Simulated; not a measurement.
(1) Predict a relaxed structure of (H2Al-mu-NHMe)3 (C₃H₁₈Al₃N₃), charge 0, singlet, at PBE-D4/def2-SVP.

Results:

(1) 
```xyz
27

Al   -1.273   -0.962    1.454
H    -1.149   -0.310    2.918
H    -2.171   -2.272    1.185
N     0.556   -1.341    0.811
C     1.283   -2.158    1.822
Al    1.622    0.245    0.336
H     3.100   -0.249   -0.068
H     1.388    1.353    1.482
N     0.733    0.937   -1.293
C     1.524    0.747   -2.541
Al   -1.088    0.238   -1.586
H    -1.845    1.220   -2.614
H    -0.911   -1.335   -1.892
N    -1.925    0.415    0.186
C    -1.919    1.809    0.707
H     0.439   -1.913   -0.043
H     0.717   -3.074    2.098
H     1.418   -1.560    2.746
H     2.287   -2.463    1.459
H     0.638    1.954   -1.138
H     1.653   -0.337   -2.732
H     2.536    1.192   -2.460
H     1.011    1.189   -3.422
H    -2.909    0.146    0.020
H    -0.891    2.081    1.019
H    -2.263    2.536   -0.060
H    -2.562    1.912    1.605
```
 This is one stationary point.

Timing: the PBE-D4/def2-SVP relaxation behind this (27 atoms in its input) took 26 s (wall time) on 4 threads of Arm Neoverse V2. The command was `dft run in.yaml --threads 4 --pin off --events-out ev --progress --plain --max-ram 6963MiB`. The host was shared, so the time is rough. The program was a development build.
